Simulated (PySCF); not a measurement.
Al(H)(Cl)2(SH2) (AlCl2H3S), SMILES S.[Cl][AlH][Cl] (of its parts, which are bonded in the computed structure), neutral, multiplicity 1.

Geometry: PBE0-D3(BJ)/def2-SVP.

Calculation: IEF-PCM-ωB97X/def2-SVP in PySCF.

The values are the electrostatic part of the solvation free energy, E(continuum) − E(gas) at the gas-phase geometry, in a cavity of scaled van der Waals radii (PySCF's table); cavitation and dispersion terms are not included. A continuum can't describe solvent molecules that bind to the metal. In vacuum the orbital gap is 12.49 eV. The dipole moment in vacuum is 4.09 D.

Computed values in water (ε = 78.36), n-hexane (ε = 1.88), methanol (ε = 32.61):
| solvent | ε | ΔG(elec) (kcal/mol) | dipole (D) | gap (eV) |
|---|---|---|---|---|
| water | 78.36 | -9.4 | 4.92 | 13.27 |
| n-hexane | 1.88 | -3.5 | 4.40 | 12.83 |
| methanol | 32.61 | -9.2 | 4.90 | 13.26 |
